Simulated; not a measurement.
Kr II, configuration [Ar] 3d10 4s2 4p5. Method: scalar-relativistic Kohn-Sham, exchange-only B88, spin-polarised, spherical densities, point nucleus; open shells are filled with parallel spins first; computed with a radial shooting solver on a logarithmic mesh with Libxc functionals.

Unscreened Slater integrals over Kohn-Sham orbitals (cm^-1). They are taken over the spin-up orbitals.

integral    value
F0(4p,4p)  108220
F2(4p,4p)   56341
F0(4p,4s)  117010
G1(4p,4s)   77431
F0(4p,3d)  141660
F2(4p,3d)   28996
G1(4p,3d)  9553.3
G3(4p,3d)  8844.6
F0(4s,4s)  128570
F0(4s,3d)  164400
G2(4s,3d)   13812
F0(3d,3d)  361810
F2(3d,3d)  173790
F4(3d,3d)  109450

Derived for the open shells (J is the average intra-shell exchange parameter used in DFT+U). 4p: J = F2/5 = 11270 cm^-1.

The calculation behind this needed 0.28 s of wall time on one thread (processor not recorded).
